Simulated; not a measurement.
A made-up structure of CHAlLiSi, doublet:

```xyz
5
angstrom
Li 0.6677 3.2824 1.6369
Al -1.0427 -0.8912 0.3544
C 0.2875 0.2510 -0.0952
Si 1.1389 1.7222 -0.1112
H 2.4005 1.6506 -0.9627
```

It is relaxed with PBE-D4/def2-SVP and then PBE0-D4/def2-TZVP. Atoms count as bonded within 1.22 times the sum of their covalent radii (H–H: 0.88 Å). The end point is not checked to be a true minimum.

**Question.** Does its bonding change? (Judge from chemistry; the calculation decides.)

**Answer.** The calculation gives: Yes. Formed: Li1–C3; broken: none.

Where it ends: The first stage lowers the energy by 1.05 eV in 18 steps. It ends as CHAlLiSi ([Al][C]1[Li][SiH]1):
```
5
angstrom
Li 0.0092 2.7002 1.6685
Al -0.4395 -0.6162 0.0484
C 0.1231 1.1019 0.6003
Si 1.4976 1.7720 -0.1959
H 2.2616 1.0571 -1.2992
```

Labels in which every atom is bracketed show which atoms are joined, not bond orders.

For scale, one of the runs: PBE0-D4/def2-TZVP relaxation, 125 basis functions, launched by `dft run in.yaml --threads 2 --pin off --events-out ev --progress --plain --max-ram 4352MiB`. The run took about 31 s on 2 CPU threads of an Arm Neoverse V1 (shared host).
